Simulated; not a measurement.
C2H9CuN2Si2⁺, that is Cu(NCMe)(N(SiH3)2) with one electron fewer. The state is a doublet with charge 1. Geometry r2SCAN-D4/def2-SVP, that of the neutral singlet; atoms count from 1.

```xyz
16

Cu   -0.0321    0.0225   -0.0067
N    -1.3946    1.1380   -0.3845
C    -2.2748    1.8607   -0.6290
C    -3.3670    2.7578   -0.9328
H    -3.4696    3.5173   -0.1423
H    -4.3099    2.1945   -1.0071
H    -3.1835    3.2670   -1.8915
N     1.3522   -1.1073    0.3775
Si    0.9738   -2.5451    1.2491
Si    2.9180   -0.6405   -0.1710
H     1.3009   -3.8075    0.4988
H    -0.4966   -2.5934    1.5513
H     1.6892   -2.6532    2.5682
H     3.9201   -0.4810    0.9397
H     2.8433    0.6828   -0.8776
H     3.5307   -1.6127   -1.1421
```

Q: Estimate the Mulliken populations from the PBE0/def2-TZVP orbitals of the program.

A: 
| atom | charge (e) | spin (α − β) | d electrons |
| --- | --- | --- | --- |
| Cu1 | -0.04 | 0.13 | 9.69 |
| N2 | 0.11 | -0.01 | – |
| C3 | 0.10 | 0.01 | – |
| C4 | -0.24 | 0.00 | – |
| H5 | 0.21 | 0.00 | – |
| H6 | 0.21 | 0.00 | – |
| H7 | 0.21 | 0.00 | – |
| N8 | -0.13 | 0.71 | – |
| Si9 | 0.18 | -0.03 | – |
| Si10 | 0.18 | -0.03 | – |
| H11 | 0.05 | 0.06 | – |
| H12 | 0.01 | 0.00 | – |
| H13 | 0.05 | 0.06 | – |
| H14 | 0.05 | 0.06 | – |
| H15 | 0.01 | 0.00 | – |
| H16 | 0.05 | 0.06 | – |
Mulliken values and Mayer orders depend strongly on the basis.

Q: Where does the spin sit?

A: Summed by element: Cu 0.13, N 0.70, C 0.01, H 0.22, Si -0.07, of 1 unpaired in all. Largest on single atoms: N8 0.71, Cu1 0.13, H16 0.06.

Q: And the Mayer bond orders between bonded heavy atoms (over 0.3)?

A: Cu1–N2 0.94 (1.80 Å); Cu1–N8 0.94 (1.83 Å); N2–C3 2.48 (1.16 Å); C3–C4 1.01 (1.45 Å); N8–Si9 1.03 (1.72 Å); N8–Si10 1.03 (1.72 Å).
